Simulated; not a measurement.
Species: Tl2+. Configuration: [Xe] 4f14 5d10 6s1. Calculated with a radial shooting solver on a logarithmic mesh with Libxc functionals: Dirac Kohn-Sham, exchange-only LDA, spin-unpolarised, spherical densities, finite nucleus; Fermi nuclear charge, rms radius 5.4759 fm.

Spin-orbit splittings of the eigenvalues, e(l+1/2) - e(l-1/2), with zeta = 2 splitting/(2l+1) and mean radii in bohr:

| shell | occ. | splitting (eV) | zeta (eV) | <r> j=l-1/2 | <r> j=l+1/2 |
|---|---|---|---|---|---|
| 2p | 6 | 2063 | 1375 | 0.05591 | 0.06470 |
| 3p | 6 | 458.5 | 305.7 | 0.1675 | 0.1836 |
| 3d | 10 | 98.02 | 39.21 | 0.1596 | 0.1644 |
| 4p | 6 | 111.7 | 74.48 | 0.3933 | 0.4279 |
| 4d | 10 | 20.85 | 8.339 | 0.4336 | 0.4448 |
| 4f | 14 | 4.600 | 1.314 | 0.4647 | 0.4713 |
| 5p | 6 | 20.42 | 13.61 | 0.9407 | 1.036 |
| 5d | 10 | 2.255 | 0.9020 | 1.341 | 1.391 |

Cost: the calculation behind this needed 0.16 s (wall time) on one thread (processor not recorded).
